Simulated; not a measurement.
**Ligand exchange: C2H8Si + Ge3Si2H12 → C2H10Si2 + Ge3SiH10**

Species: C2H8Si `CC[SiH3]`, singlet; Ge3Si2H12 `[SiH3][GeH2][GeH2][SiH2][GeH3]`, singlet; C2H10Si2 `[SiH3]CC[SiH3]`, singlet; Ge3SiH10 `[GeH3][SiH2][GeH2][GeH3]`, singlet. The partners trade H for SiH3: C–H and Ge–SiH3 bonds give way to C–SiH3 and Ge–H.

Shapes, held fixed at every level: PBE0-D4/def2-TZVP. Flexible molecules stand in one conformer, not always the lowest. Programs: an electronic-structure code. Electronic energies: no zero-point or thermal term.

Task: Estimate ΔE of this reaction.

Result: The highest level, CCSD(T)/def2-TZVPP, gives ΔE = +38.3 kJ/mol; the levels span +34.5 to +43.4. The column of differences is taken from that level and isn't an error. No measured value is set beside it here. Relativity is left out for Ge unless named. Correlated rows may include outer-core shells of Ge, which these sets cover unevenly.

```json
{"level": "r2SCAN-D4/def2-TZVPP", "kind": "meta-GGA", "ΔE (kJ/mol)": "+40.6", "less CCSD(T)/def2-TZVPP": "+2.3"}
{"level": "B3LYP-D4/def2-TZVPP", "kind": "global hybrid", "ΔE (kJ/mol)": "+39.5", "less CCSD(T)/def2-TZVPP": "+1.2"}
{"level": "PBE0-D4/def2-TZVPP", "kind": "global hybrid", "ΔE (kJ/mol)": "+43.4", "less CCSD(T)/def2-TZVPP": "+5.1"}
{"level": "r2SCAN0-D4/def2-TZVPP", "kind": "global hybrid", "ΔE (kJ/mol)": "+40.5", "less CCSD(T)/def2-TZVPP": "+2.2"}
{"level": "wB97M-V/def2-TZVPP", "kind": "range-separated hybrid", "ΔE (kJ/mol)": "+34.5", "less CCSD(T)/def2-TZVPP": "-3.8"}
{"level": "CCSD(T)/def2-SVP", "kind": "coupled cluster or CI", "ΔE (kJ/mol)": "+36.4", "less CCSD(T)/def2-TZVPP": "-1.9"}
{"level": "CCSD/def2-TZVPP", "kind": "coupled cluster or CI", "ΔE (kJ/mol)": "+37.5", "less CCSD(T)/def2-TZVPP": "-0.8"}
{"level": "CCSD(T)/def2-TZVPP", "kind": "coupled cluster or CI", "ΔE (kJ/mol)": "+38.3", "less CCSD(T)/def2-TZVPP": "0.0"}
```

Timing: 30 timed runs behind this (inputs of 11 to 17 atoms) needed 2 s to 1.7 min of wall time each (median 3.9 s), on 2 to 3 threads of AMD EPYC 7R13 (where recorded), plus one NVIDIA H100 GPU for 21 of the runs. Some hosts and some GPUs were shared, so the times are rough. The program was a development build.
